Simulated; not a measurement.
Q: All-electron atom: U3+ in [Rn] 5f3. Calculated with a radial shooting solver on a logarithmic mesh with Libxc functionals: scalar-relativistic Kohn-Sham, BLYP, spin-unpolarised, spherical densities, finite nucleus; Fermi nuclear charge, rms radius 5.8571 fm. Some entries of the table are withheld. Estimate them.

orbital  occ.  eigenvalue (Ry)  <r> (bohr)
1s          2        -8522.311     0.01366
2s          2        -1595.053     0.05733
2p          6        -1326.541     0.05340
3s          2        -403.9788      0.1479
3p          6        -329.3905      0.1521
3d         10        -264.4107      0.1383
4s          2              (1)      0.3203
4p          6        -79.77133      0.3450
4d         10        -55.15090      0.3580
4f         14        -29.05130      0.3546
5s          2        -24.41973      0.6672
5p          6        -16.87812         (2)
5d         10         -8.92244      0.8833
6s          2         -5.15942       1.465
6p          6         -3.33039       1.786
5f          3              (3)       1.417

A: 
(1) 4s eigenvalue (Ry): -104.1521
(2) 5p <r> (bohr): 0.7512
(3) 5f eigenvalue (Ry): -1.87601

Cost: the run behind this took 0.13 s of wall time on one thread (processor not recorded).
